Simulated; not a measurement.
Reactions of `B[SiH2]CBr`.

Program: an electronic-structure code. Geometries: PBE0-D4/def2-TZVP. ΔE: electronic, gas phase. CBS: MP2 limit from def2 TZ/QZ plus the TZ coupled-cluster correction, frozen cores. This one scheme is used for every species. Functionals use def2-TZVPP. For Br, Ge outer-core shells are correlated without core-valence functions, which leaves a few kJ/mol of doubt a bond. Scalar relativity is left out up to krypton. Each species was taken in one conformer, which may not be the lowest.

| reaction | PBE0-D4 (kJ/mol) | B2PLYP (kJ/mol) |
| --- | --- | --- |
| `B[SiH2]CBr` + `C=N` → `N=C[SiH2]CBr` + BH₃ | -3 | -9 |
| `B[SiH2]CBr` + `BO` → `BO[SiH2]B` + `CBr` | -80 | -92 |
| `B[SiH2]CBr` + HBr → `BrC[SiH2]Br` + BH₃ | -112 | -120 |
| `B[SiH2]CBr` + CH₄ → `C[SiH2]CBr` + BH₃ | -9 | -15 |
| `B[SiH2]CBr` + `C=N` → `B[SiH2]N=C` + `CBr` | -40 | -46 |
| `B[SiH2]CBr` + `[CH3][GeH2][CH2]S` → `B[SiH2]CS` + `[CH3][GeH2][CH2]Br` | 2 | 2 |
| `B[SiH2]CBr` + H₂S → `B[SiH2]CS` + HBr | -4 | 0 |

Problem. Give the CCSD(T)/CBS values in the same order. (Best estimate.)

Solution. The calculation gave: -9, -86, -120, -16, -38, 2, -1 kJ/mol.

Largest T1 diagnostic: 0.014, for `BO`.

Wall-clock times of runs on species here: CCSD(T)/def2-TZVPP single point (16 runs), 0.3 s to 10 min each. They ran on 2 to 4 threads of various AMD EPYC, Arm Neoverse and Intel Xeon processors (where recorded), plus one NVIDIA H100 GPU for one of the runs. Some shared hosts and GPUs; development build.
